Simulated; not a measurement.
Species: La25+. Configuration: [Ar] 3d10 4s2 4p2. Calculated with a radial shooting solver on a logarithmic mesh with Libxc functionals: Dirac Kohn-Sham, exchange-only PBE, spin-unpolarised, spherical densities, finite nucleus; open shells fill j = l - 1/2 first; Fermi nuclear charge, rms radius 4.855 fm.

Spin-orbit splittings of the eigenvalues, e(l+1/2) - e(l-1/2), with zeta = 2 splitting/(2l+1) and mean radii in bohr:

| shell | occ. | splitting (eV) | zeta (eV) | <r> j=l-1/2 | <r> j=l+1/2 |
|---|---|---|---|---|---|
| 2p | 6 | 414.5 | 276.3 | 0.08975 | 0.09582 |
| 3p | 6 | 83.27 | 55.51 | 0.2706 | 0.2821 |
| 3d | 10 | 18.14 | 7.254 | 0.2519 | 0.2554 |
| 4p | 2 | 23.97 | 15.98 | 0.5920 | 0.6093 |

The calculation behind this took 0.08 s on one thread (processor not recorded).
